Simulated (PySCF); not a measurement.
Al(Me)2(NMe2), SMILES C[N](C)[Al]([CH3])[CH3] (C4H12AlN) (GFN2-xTB optimised geometry):

```
18

Al    -0.622     0.000     0.000
C     -1.558    -1.760    -0.001
H     -2.644    -1.624    -0.008
H     -1.321    -2.367     0.879
H     -1.310    -2.372    -0.873
C     -1.558     1.760     0.000
H     -1.319     2.367    -0.879
H     -1.311     2.372     0.873
H     -2.644     1.624     0.005
N      1.185     0.000     0.000
C      1.997    -1.201     0.005
C      1.998     1.200    -0.005
H      2.643    -1.250    -0.882
H      2.643    -1.242     0.892
H      1.343    -2.072     0.009
H      2.644     1.249     0.881
H      2.643     1.241    -0.893
H      1.344     2.072    -0.009
```

Level of theory: PBE0/def2-SVP (PySCF).

What are the frontier orbital energies and the dipole moment?

HOMO-2 -8.47 eV, HOMO-1 -7.57 eV, HOMO -6.02 eV, LUMO 0.17 eV, LUMO+1 0.72 eV; dipole moment 0.31 D.

On the same geometry PBE/def2-SVP in PySCF gives HOMO-2 -7.08 eV, HOMO-1 -6.25 eV, HOMO -4.77 eV, LUMO -0.60 eV, LUMO+1 -0.06 eV; dipole moment 0.41 D.

Meta-Löwdin charges at PBE0/def2-SVP: Al1 0.78, C2 -0.60, H3 0.11, H4 0.11, H5 0.11, C6 -0.60, H7 0.11, H8 0.11, H9 0.11, N10 -0.42, C11 -0.18, C12 -0.18, H13 0.08, H14 0.08, H15 0.10, H16 0.08, H17 0.08, H18 0.10.
